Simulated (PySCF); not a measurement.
## Ions at one geometry of [Hf(mal)]3+

PySCF 2.14.0, RKS PBE0, Hf def2-SVP with ECP60, O def2-SVP, C def2-SVP, H def2-SVP; non-relativistic Hamiltonian with scalar-relativistic core potentials where named; density fitting; no spin-orbit coupling; singlets restricted, open shells unrestricted. The geometry is relaxed for charge +3, singlet, vacuum:

```xyz
9

Hf    0.0000    0.0000   -0.5231
O     1.2306    0.0000    0.8949
O    -1.2306    0.0000    0.8949
C     1.2191    0.0000    2.2403
C    -1.2191    0.0000    2.2403
C     0.0000    0.0000    2.9172
H     2.2184    0.0000    2.7170
H    -2.2184    0.0000    2.7170
H     0.0000    0.0000    4.0204
```

Energies count from the relaxed state; an electron taken off or put on is at rest in vacuum. Charges and spins are Mulliken's.

| state | energy (eV) | spin squared | charge on Hf1 (e) | spin on Hf1 (e) | dipole about the centre of mass (D) |
| --- | --- | --- | --- | --- | --- |
| charge +3, singlet, vacuum | 0.00 | 0.00 | 2.17 | 0.00 | 5.37 |
| charge +2, doublet, vacuum | -18.24 | 0.75 | 1.56 | 1.06 | 3.90 |

What does the state charge +4, doublet, vacuum give?

energy (eV) 25.89, spin squared 0.75, charge on Hf1 (e) 2.44, spin on Hf1 (e) 0.05, dipole about the centre of mass (D) 12.90.

With an electron taken off (doublet) the charges change, summed by element, by Hf +0.27 e, O +0.09 e, C +0.44 e, H +0.21 e. The vertical ionisation energy is 25.89 eV, against −ε(HOMO) = 23.71 eV of the relaxed state. The level lies 2.2 eV too high, as is usual for semilocal functionals and global hybrids, which keep a self-interaction error.

With an electron put on (doublet) the charges change, summed by element, by Hf -0.61 e, O -0.12 e, C -0.10 e, H -0.17 e. The vertical electron affinity is 18.24 eV, against −ε(LUMO) = 20.12 eV of the relaxed state.

Open shells may have lower solutions than those found.

Timing: 4 timed runs behind this (inputs of 9 atoms) took 3.7 to 36 s of wall time each, on 2 threads of Arm Neoverse V1. The hosts were shared with other jobs, which can slow a run.
